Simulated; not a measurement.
A CCSD(T) single point on C2H5BO, SMILES `OC1BC1`.

```yaml
crystal:
  periodic: [false, false, false]
  atoms:
    - {symbol: O, position_ang: [-0.372936, 0.864324, -1.430612]}
    - {symbol: C, position_ang: [0.128053, 0.597237, -0.154851]}
    - {symbol: B, position_ang: [1.101823, -0.550067, 0.091449]}
    - {symbol: C, position_ang: [-0.310674, -0.630730, 0.663089]}
    - {symbol: H, position_ang: [-1.275294, 1.183615, -1.335334]}
    - {symbol: H, position_ang: [0.243923, 1.472525, 0.489907]}
    - {symbol: H, position_ang: [2.100811, -1.121494, -0.186122]}
    - {symbol: H, position_ang: [-0.899491, -1.400449, 0.159306]}
    - {symbol: H, position_ang: [-0.627717, -0.461161, 1.685970]}
basis:
  gaussian: {orbitals: def2-SVP}
correlation: {method: ccsd_t}
```

```sh
$ dft run in.yaml --threads 2 --pin off --events-out ev --progress --plain --max-ram 4352MiB
```

The program prints (abridged):

```
Functional definition: HF
823 factors; integrals over basis functions are off by at most 1.2e-3 eV
mean field evaluation 1: about -4840.1564 eV, gradient 3.3e1 eV
mean field evaluation 2: about -4840.1599 eV, gradient 3.3e1 eV
mean field evaluation 4: about -4842.9392 eV, gradient 3.4e0 eV
mean field evaluation 8: about -4842.9785 eV, gradient 5.5e-4 eV
mean field -4842.97847474 eV, -177.9761762578 hartree, gradient 1.9e-6 eV, S^2 0.000000; 0 other end points of the search recorded, 0 dependent functions left out
4 core orbitals not correlated: weight in the atoms' cores, before any rotation towards them, 1.000 or more for the frozen orbitals, at most 0.000 for the correlated occupied ones
reference -4842.97847474 eV, -177.9761762578 hartree; 11, 11 occupied and 66, 66 virtual orbitals, 823 factors
second order -14.58276734 eV of doubles, -0.00000000 eV of singles
cycle   1  -15.18635359 eV  change   -6.0e-1 eV  update   7.9e-2
cycle   2  -15.56324357 eV  change   -3.8e-1 eV  update   2.3e-2
cycle   3  -15.63573644 eV  change   -7.2e-2 eV  update   1.1e-2
cycle   4  -15.63330710 eV  change    2.4e-3 eV  update   3.0e-3
cycle   5  -15.63311848 eV  change    1.9e-4 eV  update   1.6e-3
cycle   6  -15.63320586 eV  change   -8.7e-5 eV  update   7.8e-4
cycle   7  -15.63286164 eV  change    3.4e-4 eV  update   3.7e-4
cycle   8  -15.63283684 eV  change    2.5e-5 eV  update   1.4e-4
cycle   9  -15.63290660 eV  change   -7.0e-5 eV  update   5.6e-5
cycle  10  -15.63290272 eV  change    3.9e-6 eV  update   1.9e-5
perturbative correction -0.45012650 eV, -0.0165418439 hartree
Total energy: -4859.06150396 eV, -178.5672166803 hartree
```

Run time 2.8 s (2 threads of an Arm Neoverse V1 on a shared host); peak host memory 0.26 GiB.

MP2 recovers 90.7 % of the CCSD(T) correlation energy and the triples give 2.8 %; T1 = 0.0105.
